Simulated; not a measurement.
Db4+, 101 electrons, occupied as [Hg] 5f14 6p5 6d1 7d1 (not the ground configuration).

Method: Dirac Kohn-Sham, PBEsol, spin-unpolarised, spherical densities, point nucleus; open shells are shared between the two j in proportion to 2j + 1; computed with a radial shooting solver on a logarithmic mesh with Libxc functionals.

Energy parts (hartree):
part                        energy
total                  -39778.4959
kinetic                 53878.1257
electron-nucleus      -107346.9128
Hartree                 14297.8750
exchange-correlation     -607.5839

Orbitals (lengths in bohr, moments of r in powers of bohr; <r^-3> diverges for s and p1/2):
orbital,occ.,eigenvalue (hartree),<r^-3>
1s1/2,2,-5946.582,-
2s1/2,2,-1173.090,-
2p1/2,2,-1134.675,-
2p3/2,4,-855.7576,57740
3s1/2,2,-309.4026,-
3p1/2,2,-292.2008,-
3p3/2,4,-225.7362,15200
3d3/2,4,-200.4847,2742
3d5/2,6,-188.2934,1928
4s1/2,2,-86.11310,-
4p1/2,2,-78.12900,-
4p3/2,4,-59.69129,4311
4d3/2,4,-47.66374,750.8
4d5/2,6,-44.50876,510.6
4f5/2,6,-28.66215,135.5
4f7/2,8,-27.76112,124.3
5s1/2,2,-22.01179,-
5p1/2,2,-18.63665,-
5p3/2,4,-13.64240,1159
5d3/2,4,-8.84917,176.7
5d5/2,6,-8.12439,117.4
5f5/2,6,-2.70249,19.65
5f7/2,8,-2.57748,17.56
6s1/2,2,-4.85492,-
6p1/2,1.66667,-3.77272,-
6p3/2,3.33333,-2.87852,197.4
6d3/2,0.4,-1.66128,19.92
6d5/2,0.6,-1.58072,13.07
7d3/2,0.4,-0.75816,4.531
7d5/2,0.6,-0.73928,3.159

The highest occupied level is 7d5/2 at -20.117 eV. The density falls to 0.001 e/bohr^3 at r = 4.76 bohr.

Cost: the calculation behind this took 0.28 s of wall time on one thread (processor not recorded).
